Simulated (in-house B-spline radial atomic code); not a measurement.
The outermost shell (largest non-relativistic mean radius) with and without relativity; Dirac values are averaged over j. Computed with a radial B-spline atomic code at the basis-set limit: non-relativistic Hartree-Fock and Dirac-Hartree-Fock, averages of the configuration (point nuclei without relativity, finite nuclei with it).

For ions that NIST doesn't list, the configuration is carried over from the isoelectronic series.

| ion | configuration | outermost shell | radius non-relativistic (bohr) | radius Dirac (bohr) | radius change (%) | level non-relativistic (eV) | level Dirac (eV) | spin-orbit splitting (eV) |
| --- | --- | --- | --- | --- | --- | --- | --- | --- |
| B3+ | 1s2 | 1s | 0.32449 | 0.32436 | -0.039967 | -259.650 | -259.73 | - |
| Ne3+ | [He] 2s2 2p3 | 2s | 0.79637 | 0.79509 | -0.16037 | -117.076 | -117.27 | - |
| Ca3+ | [Ne] 3s2 3p5 | 3p | 1.2128 | 1.2113 | -0.12402 | -67.993 | -68.017 | 0.44444 |
| Zn3+ | [Ar] 3d9 | 3d | 0.80648 | 0.80966 | 0.39523 | -63.245 | -62.793 | 0.43749 |
| Cd3+ | [Kr] 4d9 | 4d | 1.1822 | 1.1904 | 0.69747 | -54.824 | -54.083 | 0.82781 |
| Ba3+ | [Kr] 4d10 5s2 5p5 | 5p | 1.8654 | 1.8421 | -1.2483 | -47.200 | -47.589 | 2.4161 |
| Ir3+ | [Xe] 4f14 5d6 | 5d | 1.5136 | 1.5357 | 1.4606 | -44.378 | -43.038 | 1.4092 |
| Fr3+ | [Xe] 4f14 5d10 6s2 6p4 | 6p | 2.1525 | 2.076 | -3.556 | -40.731 | -41.898 | 5.8209 |
| Pu3+ | [Rn] 5f5 | 6p | 1.809 | 1.7065 | -5.6665 | -50.763 | -54.447 | 11.626 |
| No3+ | [Rn] 5f13 | 6p | 1.6244 | 1.4921 | -8.1428 | -56.581 | -63.528 | 19.616 |
| Rf3+ | [Rn] 5f14 7s1 | 7s | 3.2751 | 2.7935 | -14.705 | -26.044 | -30.696 | - |
| Ds3+ | [Rn] 5f14 6d5 7s2 | 7s | 2.7759 | 2.2639 | -18.444 | -31.343 | -39.754 | - |

Cost: 24 timed runs behind this took 0.02 to 3.3 s of wall time each (median 0.22 s), on one thread (processor not recorded).
